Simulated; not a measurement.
C3H2, SMILES `[CH]C#C` (lower triplet) (charge 0, multiplicity 3). This triplet lies 0.41 eV below the relaxed singlet at the level frozen-core fic-MRCISD+Q@CASSCF(2e,2o)/cc-pVTZ.

Cartesian coordinates (Å):
```xyz
5

C     -1.2565     0.0462     0.6248
C     -0.0012    -0.0105     0.4645
C      1.2501    -0.1033     0.2888
H     -2.3004     0.1672     0.7905
H      2.3080    -0.0996     0.1761
```
Charge 0, spin multiplicity 3.

Give the natural occupations of the active orbitals, the CASSCF energy and the corrected energy for frozen-core SC-NEVPT2@CASSCF(6e,6o)/cc-pVTZ // PBE0-D3(BJ)/def2-TZVP.


```json
{
  "natural_occupations": "1.93, 1.93, 1.00, 1.00, 0.07, 0.07",
  "CASSCF energy": "-114.7141 Ha",
  "corrected_energy": "-115.0683 Ha"
}
```
